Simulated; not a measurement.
`[CH3][Ge]([CH3])([CH3])[C]#N` and `[CH3][GeH]([CH3])[CH3]` differ in one atom or group.

PBE0-D4/def2-TZVP geometries, multiplicity 1.

Scalar relativity is left out up to krypton.

```csv
property,`[CH3][Ge]([CH3])([CH3])[C]#N`
HOMO energy (PBE/def2-TZVPP) / eV,-7.54
HOMO–LUMO gap (PBE0/def2-TZVPP) / eV,9.13
"ideal-gas entropy at 298 K and 1 bar (rigid rotor, harmonic PBE0-D4/def2-TZVP) / J/(mol·K)",397
HOMO–LUMO gap (ωB97M-V/def2-TZVPP) / eV,12.93
HOMO energy (B3LYP/def2-TZVPP) / eV,-8.57
LUMO energy (PBE0/def2-TZVPP) / eV,0.33
```

(1) Give the same properties after the change, and the shifts. (Best estimate.)

Results:

(1) The program gave:
```tsv
property	`[CH3][GeH]([CH3])[CH3]`	shift
HOMO energy (PBE/def2-TZVPP) / eV	-7.03	0.51
HOMO–LUMO gap (PBE0/def2-TZVPP) / eV	9.37	0.24
ideal-gas entropy at 298 K and 1 bar (rigid rotor, harmonic PBE0-D4/def2-TZVP) / J/(mol·K)	350	-47
HOMO–LUMO gap (ωB97M-V/def2-TZVPP) / eV	12.95	0.02
HOMO energy (B3LYP/def2-TZVPP) / eV	-8.05	0.52
LUMO energy (PBE0/def2-TZVPP) / eV	1.09	0.76
```

With PBE0 the HOMO rises by 0.53 eV and the LUMO rises by 0.76 eV, so the gap widens by about 0.23 eV. PBE moves the HOMO by 0.51 eV and ωB97M-V by 0.53 eV. The zero-point energy changes by -2.4 kJ/mol with -3 modes.

B3LYP here is the variant with VWN-RPA as its local correlation; programs differ in this.

Positive LUMOs are unbound, so they and the gaps depend on the basis.

Wall times of runs on species here (14 to 15 atoms): PBE0-D4/def2-TZVPP single point (2 runs), 2.6 to 12 s each on 2 to 4 threads; PBE0-D4/def2-TZVP vibrational analysis (2 runs), 2.5 to 6 min each on 2 to 4 threads, plus one NVIDIA H100 GPU for one of the runs. The processor was Intel Xeon Platinum 8488C (where recorded). Some hosts and some GPUs were shared, so the times are rough. The program was a development build.
